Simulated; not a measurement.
Lv, 116 electrons, occupied as [Rn] 5f14 6d10 7s2 7p4 (a chosen configuration; the ground configuration is not known).

Calculated with a radial shooting solver on a logarithmic mesh with Libxc functionals: scalar-relativistic Kohn-Sham, PBE, spin-unpolarised, spherical densities, finite nucleus; Fermi nuclear charge, rms radius 6.12 fm (estimated from 0.836 A^(1/3) + 0.57 fm); hard spherical wall at 12 bohr.

Energy parts (hartree):
| part | energy |
|---|---|
| total | -51645.1737 |
| kinetic | 70715.0528 |
| electron-nucleus | -139736.6652 |
| Hartree | 18107.3642 |
| exchange-correlation | -730.9256 |

Orbitals (lengths in bohr, moments of r in powers of bohr; r(max) is where P^2 peaks):
orbital,occ.,eigenvalue (hartree),r(max)
1s,2,-7790.747,0.004747
2s,2,-1615.630,0.03187
2p,6,-1180.229,0.03033
3s,2,-437.1304,0.09304
3p,6,-321.5906,0.1030
3d,10,-256.7181,0.08572
4s,2,-127.4416,0.2066
4p,6,-90.12657,0.2347
4d,10,-65.49074,0.2379
4f,14,-43.32514,0.1998
5s,2,-34.50006,0.4100
5p,6,-21.96632,0.4750
5d,10,-12.86264,0.5212
6s,2,-7.01828,0.7997
5f,14,-4.62543,0.5658
6p,6,-3.46882,0.9736
6d,10,-0.97031,1.214
7s,2,-0.78921,1.737
7p,4,-0.19098,2.498
7d,0,0.04526,6.213
6f,0,0.12078,7.819

The highest occupied level is 7p at -5.197 eV. The density falls to 0.001 e/bohr^3 at r = 4.91 bohr. The electron density at the nucleus is 5.917e+07 e/bohr^3 (large components only).

Run time: the run behind this took 0.2 s of wall time on one thread (processor not recorded).
